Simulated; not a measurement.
## Molecular dynamics of C₂H₅AlO

input.yaml

```yaml
crystal:
  periodic: [false, false, false]
  atoms:
    - { symbol: O, position_ang: [-2.110424, -0.487031, 0.519941] }
    - { symbol: C, position_ang: [-1.071433, 0.007788, 0.946328] }
    - { symbol: C, position_ang: [-0.049658, 0.700931, 0.100785] }
    - { symbol: Al, position_ang: [1.063229, -0.623974, -0.924956] }
    - { symbol: H, position_ang: [-0.79899, -0.077106, 2.044589] }
    - { symbol: H, position_ang: [-0.544567, 1.27438, -0.716] }
    - { symbol: H, position_ang: [0.605377, 1.385911, 0.678708] }
    - { symbol: H, position_ang: [0.87922, -2.190783, -0.692447] }
    - { symbol: H, position_ang: [2.115646, -0.036516, -1.974048] }
basis:
  gaussian: { orbitals: cc-pVDZ }
hamiltonian:
  xc: blyp
  dispersion: d4
md:
  timestep: 1.0
  n_steps: 100
  ensemble: nvt_nose_hoover
  temperature: 1000.0
  initial_velocities: maxwell_boltzmann
  seed: 954462
  nose_hoover: { tau: 1.0, chain_length: 1 }
scf:
  lower_state_search: "off"
```

Command:

```bash
$ dft run input.yaml --threads 1 --pin off --max-ram 2048MiB --backend cpu --events-out ev --progress --plain --runs-dir out
```

It starts from a relaxed structure.

Output, in part (step lines, the closing report, with atoms numbered from 0):

```
md step     0: t =     0.00 fs  T =  1000.0 K  F+E_penalty+E_count = -10797.59505111 eV  E_kin = 0.904820 eV  conserved = -10796.69023112 eV  (18 SCF iters)
[... lines left out ...]
Total energy: -10797.25794491 eV, -396.7919108313 hartree
Atom 0 at    -2.377349    -0.280599     0.725560 Å, force     1.851759     0.493070     0.102496 eV/Å
Atom 1 at    -1.155886    -0.095744     0.909146 Å, force    -0.886251    -1.300345     0.335986 eV/Å
Atom 2 at    -0.139667     0.525409     0.022828 Å, force     0.130468     0.731061    -0.407195 eV/Å
Atom 3 at     1.271606    -0.610475    -1.002810 Å, force     0.031476     0.318625     0.942091 eV/Å
Atom 4 at    -0.604528    -0.479607     1.837125 Å, force    -0.641131    -0.047388     0.136183 eV/Å
Atom 5 at    -0.660378     1.200065    -0.681785 Å, force     0.085574     0.214734    -0.307323 eV/Å
Atom 6 at     0.491611     1.164914     0.722719 Å, force    -0.045095    -0.324360    -0.569512 eV/Å
Atom 7 at     1.588389    -2.024629    -0.182225 Å, force    -0.009106     0.472014    -0.686140 eV/Å
Atom 8 at     2.179353     0.182414    -2.162708 Å, force    -0.517692    -0.557411     0.453414 eV/Å
Dipole moment:     0.581557     0.090581    -0.237870 e Å
```

The steps, from the saved trajectory:

```json
{"time (fs)": "0.0", "T (K)": "1000", "potential energy less start (eV)": "0.000", "conserved less start (meV/atom)": "0.00"}
{"time (fs)": "3.0", "T (K)": "1076", "potential energy less start (eV)": "0.551", "conserved less start (meV/atom)": "3.04"}
{"time (fs)": "6.0", "T (K)": "676", "potential energy less start (eV)": "0.925", "conserved less start (meV/atom)": "2.49"}
{"time (fs)": "9.0", "T (K)": "1187", "potential energy less start (eV)": "1.053", "conserved less start (meV/atom)": "3.07"}
{"time (fs)": "12.0", "T (K)": "1108", "potential energy less start (eV)": "0.754", "conserved less start (meV/atom)": "0.68"}
{"time (fs)": "15.0", "T (K)": "837", "potential energy less start (eV)": "1.509", "conserved less start (meV/atom)": "5.19"}
{"time (fs)": "18.0", "T (K)": "635", "potential energy less start (eV)": "1.302", "conserved less start (meV/atom)": "3.29"}
{"time (fs)": "21.0", "T (K)": "1322", "potential energy less start (eV)": "0.982", "conserved less start (meV/atom)": "2.65"}
{"time (fs)": "24.0", "T (K)": "873", "potential energy less start (eV)": "1.238", "conserved less start (meV/atom)": "2.57"}
{"time (fs)": "27.0", "T (K)": "915", "potential energy less start (eV)": "1.973", "conserved less start (meV/atom)": "6.39"}
{"time (fs)": "30.0", "T (K)": "963", "potential energy less start (eV)": "1.515", "conserved less start (meV/atom)": "4.71"}
{"time (fs)": "33.0", "T (K)": "1048", "potential energy less start (eV)": "1.125", "conserved less start (meV/atom)": "4.33"}
{"time (fs)": "36.0", "T (K)": "948", "potential energy less start (eV)": "0.827", "conserved less start (meV/atom)": "2.99"}
{"time (fs)": "39.0", "T (K)": "1132", "potential energy less start (eV)": "0.829", "conserved less start (meV/atom)": "5.10"}
{"time (fs)": "42.0", "T (K)": "784", "potential energy less start (eV)": "0.395", "conserved less start (meV/atom)": "2.28"}
{"time (fs)": "45.0", "T (K)": "1091", "potential energy less start (eV)": "0.815", "conserved less start (meV/atom)": "4.24"}
{"time (fs)": "48.0", "T (K)": "1155", "potential energy less start (eV)": "0.782", "conserved less start (meV/atom)": "3.42"}
{"time (fs)": "51.0", "T (K)": "892", "potential energy less start (eV)": "0.821", "conserved less start (meV/atom)": "4.35"}
{"time (fs)": "54.0", "T (K)": "736", "potential energy less start (eV)": "0.564", "conserved less start (meV/atom)": "2.26"}
{"time (fs)": "57.0", "T (K)": "1405", "potential energy less start (eV)": "0.866", "conserved less start (meV/atom)": "3.24"}
{"time (fs)": "60.0", "T (K)": "1114", "potential energy less start (eV)": "0.924", "conserved less start (meV/atom)": "3.31"}
{"time (fs)": "63.0", "T (K)": "642", "potential energy less start (eV)": "0.789", "conserved less start (meV/atom)": "2.53"}
{"time (fs)": "66.0", "T (K)": "1079", "potential energy less start (eV)": "1.488", "conserved less start (meV/atom)": "4.89"}
{"time (fs)": "69.0", "T (K)": "1492", "potential energy less start (eV)": "1.907", "conserved less start (meV/atom)": "5.34"}
{"time (fs)": "72.0", "T (K)": "695", "potential energy less start (eV)": "1.774", "conserved less start (meV/atom)": "4.29"}
{"time (fs)": "75.0", "T (K)": "901", "potential energy less start (eV)": "1.472", "conserved less start (meV/atom)": "4.75"}
{"time (fs)": "78.0", "T (K)": "1275", "potential energy less start (eV)": "1.067", "conserved less start (meV/atom)": "3.67"}
{"time (fs)": "81.0", "T (K)": "763", "potential energy less start (eV)": "1.108", "conserved less start (meV/atom)": "3.56"}
{"time (fs)": "84.0", "T (K)": "867", "potential energy less start (eV)": "0.907", "conserved less start (meV/atom)": "3.29"}
{"time (fs)": "87.0", "T (K)": "1234", "potential energy less start (eV)": "0.434", "conserved less start (meV/atom)": "1.52"}
{"time (fs)": "90.0", "T (K)": "862", "potential energy less start (eV)": "0.772", "conserved less start (meV/atom)": "3.33"}
{"time (fs)": "93.0", "T (K)": "707", "potential energy less start (eV)": "0.969", "conserved less start (meV/atom)": "3.07"}
{"time (fs)": "96.0", "T (K)": "1408", "potential energy less start (eV)": "0.911", "conserved less start (meV/atom)": "3.38"}
{"time (fs)": "99.0", "T (K)": "1013", "potential energy less start (eV)": "0.466", "conserved less start (meV/atom)": "2.01"}
```

All steps were run. The conserved energy wandered by up to 8.9 meV per atom (net 1.6 meV per atom), which is poor conservation. A run of 0.1 ps of so small a system gives no equilibrium averages.

The same pairs are bonded in the first frame and the last. Pairs count as bonded within 1.25 times the sum of covalent radii (0.12 Å more for H–H).

Last frame:

```xyz
9
Properties=species:S:1:pos:R:3
O -2.377 -0.281 0.726
C -1.156 -0.096 0.909
C -0.140 0.525 0.023
Al 1.272 -0.611 -1.003
H -0.605 -0.480 1.837
H -0.660 1.200 -0.682
H 0.492 1.165 0.723
H 1.588 -2.025 -0.182
H 2.179 0.182 -2.163
```

The run took 2.8 min on 1 thread of Arm Neoverse V1, with other jobs on the host, peak memory 0.1 GiB.
